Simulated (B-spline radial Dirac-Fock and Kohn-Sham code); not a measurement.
**Relativistic shifts of the levels of At⁵²⁺**

System: astatine as At⁵²⁺, [Ar] 3d10 4s2 4p3.

Both columns are ΔSCF binding energies of the configuration average from a radial B-spline solver: non-relativistic Hartree-Fock with a point nucleus, and Dirac-Fock with a finite nucleus and the Coulomb interaction alone, averaged over the two j levels with weights 2j+1.

| shell | Hartree-Fock (eV) | Dirac-Fock (eV) | shift (eV) | shift (%) |
| --- | --- | --- | --- | --- |
| 1s | 88564.0 | 99192.3 | +10628.31 | +12.00 |
| 2s | 17516.8 | 20437.8 | +2921.02 | +16.68 |
| 3s | 6279.4 | 7069.6 | +790.15 | +12.58 |
| 3d | 5577.6 | 5581.5 | +3.93 | +0.07 |
| 4s | 3100.6 | 3383.1 | +282.47 | +9.11 |
| 4p | 2992.3 | 3115.1 | +122.74 | +4.10 |

Relativity binds 1s, 2s, 3s, 3d, 4s, 4p more strongly, among those listed most of all 2s in relative terms.

Values without a named source are computed, but for edge energies of neutral atoms, which are taken from tables.
